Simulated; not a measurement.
Species: Th77+. Configuration: [Ne] 3s2 3p1 (the NIST ground configuration). All-electron calculation, scalar-relativistic Kohn-Sham, r2SCAN, spin-polarised, spherical densities, finite nucleus; open shells are filled with parallel spins first (spin-orbit coupling, left out, can overturn this in heavy ions); meta-GGA in the generalised Kohn-Sham scheme; Fermi nuclear charge, rms radius 5.7848 fm. Program: a radial shooting solver on a logarithmic mesh with Libxc functionals.

Normalised radial functions P(r) = r R(r), r in bohr:

| r | 2s down | 3p down |
|---|---|---|
| 0.001624 | 1.4995 | 0.0468 |
| 0.001999 | 1.6826 | 0.0652 |
| 0.002481 | 1.8751 | 0.0919 |
| 0.003079 | 2.0588 | 0.1291 |
| 0.003821 | 2.2172 | 0.1806 |
| 0.004705 | 2.3244 | 0.2482 |
| 0.005839 | 2.3590 | 0.3426 |
| 0.007247 | 2.2783 | 0.4680 |
| 0.008923 | 2.0521 | 0.6236 |
| 0.01107 | 1.6225 | 0.8245 |
| 0.01374 | 0.9643 | 1.0634 |
| 0.01706 | 0.0730 | 1.3269 |
| 0.021 | -0.9676 | 1.5750 |
| 0.02607 | -2.1362 | 1.7723 |
| 0.03235 | -3.2235 | 1.8267 |
| 0.04015 | -4.0117 | 1.6365 |
| 0.04943 | -4.2980 | 1.1372 |
| 0.06135 | -4.0084 | 0.2631 |
| 0.07614 | -3.2015 | -0.8745 |
| 0.0945 | -2.1412 | -2.0160 |
| 0.1164 | -1.1925 | -2.7742 |
| 0.1444 | -0.5078 | -2.9108 |
| 0.1792 | -0.1596 | -2.3660 |
| 0.2207 | -0.0367 | -1.5008 |
| 0.2739 | -0.0051 | -0.6896 |
| 0.3399 | -0.0004 | -0.2190 |
| 0.4218 | 0.0000 | -0.0445 |

2s down: eigenvalue -27474 eV, 1 radial node at r = 0.0173 bohr, <r> = 0.0585 bohr, 90 % of the charge inside 0.0911 bohr. 3p down (empty): eigenvalue -10187.9 eV, 1 radial node at r = 0.0647 bohr, <r> = 0.143 bohr, 90 % of the charge inside 0.211 bohr.

Timing: the run behind this took 0.07 s of wall time on one thread (processor not recorded).
